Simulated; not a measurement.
Reaction (substitution at a C–C bond): `FC(F)(F)C(F)(F)C(F)(F)F` + `OB(O)[TeH]` → `OB(O)[Te]C(F)(F)F` + `FC(F)C(F)(F)F`

Program: an electronic-structure code. Geometries: PBE0-D4/def2-TZVP. ΔE: electronic, gas phase. CBS: MP2 limit from def2 TZ/QZ plus the TZ coupled-cluster correction, frozen cores. Functionals use def2-TZVPP. Elements past krypton have def2 core potentials. For Te outer-core shells are correlated without core-valence functions, which leaves a few kJ/mol of doubt a bond. One conformer a species, not always the lowest.

`FC(F)(F)C(F)(F)C(F)(F)F`:

```xyz
11

F    -0.501    1.749    0.883
C     0.080    0.599    1.190
F    -0.779   -0.156    1.860
F     1.130    0.842    1.962
C     0.565   -0.129   -0.092
F     1.171   -1.262    0.281
F     1.451    0.663   -0.706
C    -0.543   -0.493   -1.115
F     0.019   -1.105   -2.148
F    -1.158    0.598   -1.547
F    -1.435   -1.306   -0.569
```

`OB(O)[TeH]`:

Cartesian coordinates in Å:
```
O -1.345 0.335 -0.400
B -0.294 -0.299 0.167
O -0.568 -1.409 0.893
Te 1.786 0.404 -0.053
H -1.114 1.115 -0.905
H 0.187 -1.845 1.288
H 1.350 1.699 -0.990
```

`OB(O)[Te]C(F)(F)F`:

```xyz
10

O     1.067    1.270   -0.019
B     1.255    0.049   -0.564
O     2.444   -0.302   -1.104
Te   -0.265   -1.530   -0.704
C    -1.691   -0.519    0.583
F    -2.905   -1.039    0.423
F    -1.380   -0.610    1.877
F    -1.784    0.803    0.311
H     0.171    1.464    0.271
H     3.088    0.414   -1.074
```

`FC(F)C(F)(F)F`:

```xyz
8

F     0.676   -0.921   -1.325
C    -0.319   -0.380   -0.606
F    -1.089   -1.364   -0.116
C     0.283    0.411    0.564
F     1.051    1.390    0.091
F     1.014   -0.366    1.350
F    -0.695    0.954    1.285
H    -0.920    0.277   -1.243
```

```json
{"level": "r2SCAN-D4", "ΔE (kJ/mol)": "-9.0"}
{"level": "PBE0-D4", "ΔE (kJ/mol)": "-12.7"}
{"level": "ωB97X-V", "ΔE (kJ/mol)": "-9.4"}
{"level": "HF/def2-TZVPP", "ΔE (kJ/mol)": "-0.2"}
{"level": "MP2/def2-TZVPP", "ΔE (kJ/mol)": "-11.6"}
{"level": "HF/def2-QZVPP", "ΔE (kJ/mol)": "-0.5"}
{"level": "SCS-MP2/def2-QZVPP", "ΔE (kJ/mol)": "-15.9"}
{"level": "MP2/CBS(def2)", "ΔE (kJ/mol)": "-19.2"}
```

Task: What does CCSD(T)/CBS give? (Estimate.)

Result: The calculation gave: -14.6 kJ/mol. The listed levels differ from it by 5.6, 1.9, 5.2, 14.4, 3.0, 14.1, -1.3, -4.6 kJ/mol.

Largest T1 diagnostic among the species: 0.013.

In def2-TZVPP, CCSD(T) changes the Hartree–Fock value by −6.8 kJ/mol (the triples alone add −1.8 kJ/mol) and MP2 changes it by −11.5 kJ/mol. From PBE to PBE0 (25 % exact exchange), in def2-TZVPP and without D4, ΔE moves by +9.3 kJ/mol.

CCSD(T)/CBS has its own doubt, a few kJ/mol and more with outer-core shells, so smaller differences from it don't rank the levels.

Wall-clock times of runs on species here (7 to 11 atoms): PBE0-D4/def2-TZVPP single point (4 runs), 1.7 to 5.5 s each on 2 to 4 threads, plus one NVIDIA H100 GPU for 2 of the runs; wB97X-V/def2-TZVPP single point (4 runs), 2.6 to 7.5 s each on 2 to 4 threads, plus one NVIDIA H100 GPU for 2 of the runs; PBE0-D4/def2-TZVP relaxation (4 runs), 20 to 52 s each on 2 to 4 threads, plus one NVIDIA H100 GPU for 2 of the runs; PBE0-D4/def2-TZVP vibrational analysis (3 runs), 92 s to 2 min each on 2 to 4 threads, plus one NVIDIA H100 GPU for one of the runs. They ran on AMD EPYC 7R13 or Arm Neoverse V1 (where recorded). Some hosts and some GPUs were shared, so the times are rough. The program was a development build.
